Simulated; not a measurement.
Og, 118 electrons, occupied as [Rn] 5f14 6d10 7s2 7p6 (a chosen configuration; the ground configuration is not known). All-electron calculation, scalar-relativistic Kohn-Sham, r2SCAN, spin-polarised, spherical densities, finite nucleus; meta-GGA in the generalised Kohn-Sham scheme; Fermi nuclear charge, rms radius 6.14 fm (estimated from 0.836 A^(1/3) + 0.57 fm). Program: a radial shooting solver on a logarithmic mesh with Libxc functionals.

Normalised radial functions P(r) = r R(r), r in bohr:

```
   r/bohr * 6d, o 7s (the largest magnitude, 0.977, reaches the edge; | marks zero, & curves that meet)
 0.002419                             *  o
 0.003305                             *  o
 0.004516                             * o
 0.006219                             *o
 0.008496                             &
   0.0117                            o|*
  0.01598                          o  |*
  0.02184                         o   | *
  0.03007                          o  |   *
  0.04108                             o     *
  0.05657                             |   o   *
  0.07729                             |    o *
   0.1056                             o*
   0.1454                      &      |
   0.1986                   *     o   |
   0.2736                            *|      o
   0.3737                             |       o    *
   0.5106                       o     |           *
   0.7031                o    *       |
   0.9606   *                         | o
    1.323  *                          |                    o
    1.807             *               |                       o
    2.469                       *     |              o
      3.4                           * |    o
    4.645                             *o
    6.397                             &
    8.739                             &
```

6d: eigenvalue -37.030 eV, 3 radial nodes at r = 0.110, 0.277, 0.634 bohr, <r> = 1.30 bohr, 90 % of the charge inside 1.89 bohr. 7s: eigenvalue -28.584 eV, 6 radial nodes at r = 0.00875, 0.0398, 0.105, 0.226, 0.454, 0.939 bohr, <r> = 1.80 bohr, 90 % of the charge inside 2.58 bohr.

The run behind this needed 0.25 s of wall time on one thread (processor not recorded).
